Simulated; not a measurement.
All-electron atom: Db3+ in [Rn] 5f14 6d2. Calculated with a radial shooting solver on a logarithmic mesh with Libxc functionals: Dirac Kohn-Sham, PBEsol, spin-unpolarised, spherical densities, finite nucleus; open shells fill j = l - 1/2 first; Fermi nuclear charge, rms radius 5.96 fm (estimated from 0.836 A^(1/3) + 0.57 fm).

Radial electron density D(r) = 4 pi r^2 rho(r):

```
   r/bohr * D(r) (the largest magnitude, 208, reaches the edge; | marks zero)
 0.002634 |                               *
 0.003599 |                                       *
 0.004877 |                                            *
 0.006663 |                                              *
 0.009103 |                                            *
  0.01244 |                                        *
  0.01685 |                                        *
  0.02302 |                                               *
  0.03145 |                                                      *
  0.04297 |                                                   *
  0.05824 |                                             *
  0.07956 |                                                  *
   0.1087 |                                                     *
   0.1485 |                                       *
   0.2013 |                                       *
   0.2749 |                                      *
   0.3756 |                   *
   0.5091 |               *
   0.6954 |             *
   0.9501 |       *
    1.298 |   *
    1.759 | *
    2.403 *
    3.283 *
    4.485 *
    6.079 *
```

D(r) has 5 maxima, at r = 0.00666, 0.0343, 0.0980, 0.234, 0.534 bohr, and minima at 0.0148, 0.0606, 0.170, 0.477 bohr, inside which lie 2.16, 10.73, 30.32, 63.88 electrons.

Run time: the calculation behind this took 0.3 s of wall time on one thread of Arm Neoverse N1. The host was shared with other jobs, which can slow a run.
